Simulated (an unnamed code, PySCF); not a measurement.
Molecule: hydrogen fluoride with 1 H2O, sum formula H$_{3}$OF (charge 0, singlet). 
Coordinates optimised at B3LYP-D3(BJ)/def2-TZVP (unnamed code):
```
O
H 1 0.9637
H 1 0.9637 2 106.39
H 1 1.6905 2 113.90 3 -126.31
F 4 0.9446 3 154.89 1 171.74
```
Charge 0, spin multiplicity 1.

PBE beside other levels, property by property. Cores are frozen in the correlated levels unless marked. Open shells are spin-unrestricted. No spin-orbit coupling. Non-relativistic. Basis-set limits of correlation are two-point, X^-3; Hartree-Fock from the larger set. The bracket is a focal-point correction in the basis named. Atomisation energies are electronic, to ground-state atoms; the column to compare with has the core term from cc-pwCVTZ added, other frozen-core levels have none. Vertical energies are electronic, to the SCF solution reached for that spin. The coupled-cluster column (unnamed code) is a level with limits of its own: (a) RI-MP2/CBS(aug-cc-pVTZ,aug-cc-pVQZ)+[CCSD(T)-MP2]/aug-cc-pVTZ; (b) CCSD(T)/CBS(def2-TZVPPD,def2-QZVPPD).

```
property                                        PBE/def2-TZVPD (unnamed code)  r2SCAN-D4/def2-TZVPD (unnamed code + dftd4)  M06-2X/def2-TZVPD (PySCF)  B2PLYP/def2-TZVPD (unnamed code)  coupled cluster
----------------------------------------------  -----------------------  -------------------------------------  -------------------------  --------------------------  ---------------
vertical triplet-singlet gap (eV)                                  7.49                                   7.58                       8.09                        7.91         8.04 (a)
atomisation energy (kcal/mol)                                     383.6                                  375.3                      377.8                       374.0        384.3 (b)
vertical ionisation energy to the doublet (eV)                    12.69                                  12.87                      13.82                       13.72        13.94 (a)
```

As the rows show:
- vertical triplet-singlet gap: PBE lies 0.55 eV below coupled cluster.
- atomisation energy: PBE lies 0.7 kcal/mol below coupled cluster.
- vertical ionisation energy to the doublet: PBE lies 1.25 eV below coupled cluster.
